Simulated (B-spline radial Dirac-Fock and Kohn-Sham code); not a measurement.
## Scattering functions of Np²⁵⁺

System: neptunium as Np²⁵⁺, configuration [Xe] 4f14.

These are calculated numbers from a radial B-spline solver; the model is configuration-average Dirac-Fock orbitals. f₀ is the Fourier transform of the spherical electron density, S the Waller-Hartree incoherent function, and s = sin θ/λ.

| s (Å⁻¹) | f₀ | S |
| --- | --- | --- |
| 0 | 68.000 | 0.000 |
| 0.08 | 67.596 | 0.350 |
| 0.1 | 67.371 | 0.544 |
| 0.13 | 66.944 | 0.906 |
| 0.15 | 66.601 | 1.193 |
| 0.19 | 65.783 | 1.865 |
| 0.23 | 64.799 | 2.649 |
| 0.28 | 63.361 | 3.754 |
| 0.35 | 61.022 | 5.457 |
| 0.42 | 58.395 | 7.262 |
| 0.52 | 54.343 | 9.893 |
| 0.64 | 49.356 | 13.022 |
| 0.78 | 43.797 | 16.538 |
| 0.95 | 37.821 | 20.459 |
| 1.17 | 31.504 | 24.785 |
| 1.43 | 25.785 | 29.056 |
| 1.75 | 20.718 | 33.657 |
| 2.15 | 16.685 | 38.766 |
| 2.63 | 13.917 | 44.006 |
| 3.22 | 11.608 | 48.874 |
| 3.95 | 9.101 | 52.953 |
| 4.84 | 6.788 | 56.337 |
| 5.92 | 5.287 | 59.210 |

f₀ starts at the number of electrons, 68, and has fallen to half at s ≈ 1.08 Å⁻¹. The sum of ⟨r²⟩ over the electrons is 8.610 bohr².
